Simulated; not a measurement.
Reactions of CH$_{7}$ClO$_{2}$Si$_{2}$, SMILES `CO[SiH](Cl)O[SiH3]`.

Gas-phase electronic energies from the program, PBE0-D4/def2-TZVP geometries. CBS: MP2 limit from def2 TZ/QZ plus the TZ coupled-cluster correction, frozen cores. This one scheme is used for every species. Each species was taken in one conformer, which may not be the lowest.

(1) Order these by ΔE at CCSD(T)/CBS, lowest first. (An estimate is asked.)
A. `CO[SiH](Cl)O[SiH3]` + H–F → `F[SiH](Cl)O[SiH3]` + CH₃OH
B. `CO[SiH](Cl)O[SiH3]` + `NC(N)=O` → `NC(=O)N[SiH3]` + `CO[SiH](O)Cl`
C. `CO[SiH](Cl)O[SiH3]` + NH₃ → `CO[SiH](N)Cl` + silanol
D. `CO[SiH](Cl)O[SiH3]` + `C#C[SiH](C)Cl` → `C#C[SiH]([SiH3])Cl` + `CO[SiH](Cl)OC`
E. `CO[SiH](Cl)O[SiH3]` + `CBNC` → `CNB(C)[SiH3]` + `CO[SiH](O)Cl`

Largest T1 diagnostic: 0.014, for `NC(=O)N[SiH3]`.

Results:

(1) A (-0.35 eV), B (+0.52 eV), C (+0.71 eV), E (+1.28 eV), D (+2.25 eV).

Wall-clock times of runs on species here: PBE0-D4/def2-TZVP vibrational analysis (10 runs), 1.2 s to 4.3 min each. They ran on 2 to 4 threads of various AMD EPYC and Arm Neoverse processors (where recorded). Some shared hosts; development build.
